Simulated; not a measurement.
Calculated with an electronic-structure code (gas phase, PBE0-D4/def2-TZVP geometries, no zero-point term in ΔE). CBS: MP2 limit from def2 TZ/QZ plus the TZ coupled-cluster correction, frozen cores. DFT in def2-TZVPP. B3LYP here is the variant with VWN-RPA as its local correlation; programs differ in this. One conformer a species, not always the lowest.

Reaction (redistribution): `C=C[SiH](O)O` + `CO[Si@H](Cl)[Si@H](O)Cl` → `C=C[Si@H](O)[Si@@H](O)Cl` + `CO[SiH](O)Cl`

```csv
level,ΔE (kJ/mol),difference from CCSD(T)/CBS
PBE-D4,4.4,0.9
r2SCAN-D4,3.6,0.1
PBE0-D4,3.0,-0.5
B3LYP-D4,4.0,0.5
ωB97X-V,3.7,0.2
ωB97M-V,3.9,0.4
B2PLYP,4.9,1.4
PBE,5.3,1.8
r2SCAN,3.8,0.3
PBE0,3.9,0.4
B3LYP,5.5,2.0
HF/def2-TZVPP,2.9,-0.6
MP2/def2-TZVPP,3.5,0.0
SCS-MP2/def2-TZVPP,3.7,0.2
CCSD/def2-TZVPP,3.1,-0.4
CCSD(T)/def2-TZVPP,3.4,-0.1
HF/def2-QZVPP,2.5,-1.0
MP2/def2-QZVPP,3.4,-0.1
SCS-MP2/def2-QZVPP,3.6,0.1
HF/CBS(def2),2.5,-1.0
MP2/CBS(def2),3.5,0.0
CCSD/CBS(def2),3.1,-0.4
CCSD(T)/CBS,3.5,0
```

Largest T1 diagnostic among the species: 0.012.

CCSD(T)/CBS has its own doubt, a few kJ/mol and more with outer-core shells, so smaller differences from it don't rank the levels.

Wall-clock times of runs on species here (10 to 14 atoms): PBE-D4/def2-TZVPP single point (4 runs), 2.1 to 6 s each on 2 to 4 threads, plus one NVIDIA H100 GPU for 2 of the runs; PBE0-D4/def2-TZVP vibrational analysis, 2.1 min on 4 threads. They ran on AMD EPYC 7R13 or Arm Neoverse V2. The hosts and some GPUs were shared with other jobs. The program was a development build.
